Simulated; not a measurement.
Stretching the Si1–H4 bond in C2H4Si (SMILES C#C[SiH3]) (multiplicity 1 held, fragments rigid). Energies count from the point at 1.479 Å.
Geometry at that point (charge 0, multiplicity 1):
| atom | x (Å) | y (Å) | z (Å) |
|---|---|---|---|
| Si | -0.9456 | -0.0781 | -0.4697 |
| C | 0.6846 | 0.0566 | 0.3401 |
| C | 1.7613 | 0.1455 | 0.8750 |
| H | -1.0538 | 0.9501 | -1.5267 |
| H | -1.0849 | -1.4224 | -1.0694 |
| H | -2.0102 | 0.1295 | 0.5351 |
| H | 2.7115 | 0.2240 | 1.3470 |

R- and RO- levels are restricted; in cc, def2 and unpolarised 6-31G sets they are followed outwards from rest. Unrestricted levels (U-) break spin symmetry where that is lower. Levels need not reach the same state.

Cores are frozen in the correlated methods.

Codes used: the program with Gaussian orbitals.

Task: One of these levels gives 373.4 kJ/mol for the energy at R = 4.731 Å. Which one is it?
A) U-PBE/cc-pV(T+d)Z
B) R-CCSD/cc-pV(T+d)Z
C) R-PBE/cc-pV(T+d)Z

Result: A, U-PBE/cc-pV(T+d)Z. The others give 488.4 (R-PBE/cc-pV(T+d)Z), 445.3 (R-CCSD/cc-pV(T+d)Z). With the bond stretched this far, restricted CCSD, like restricted PBE, ends too high: this is a failure of the method on a closed-shell determinant, not the bond's true energy.

Doubts at one or more of the structures used: a restricted determinant that unrestricted orbitals would lower (R-PBE/cc-pV(T+d)Z, R-CCSD/cc-pV(T+d)Z); a spin-contaminated determinant (U-PBE/cc-pV(T+d)Z); other coupled-cluster roots lie near (R-CCSD/cc-pV(T+d)Z); T1 above 0.05 (R-CCSD/cc-pV(T+d)Z).
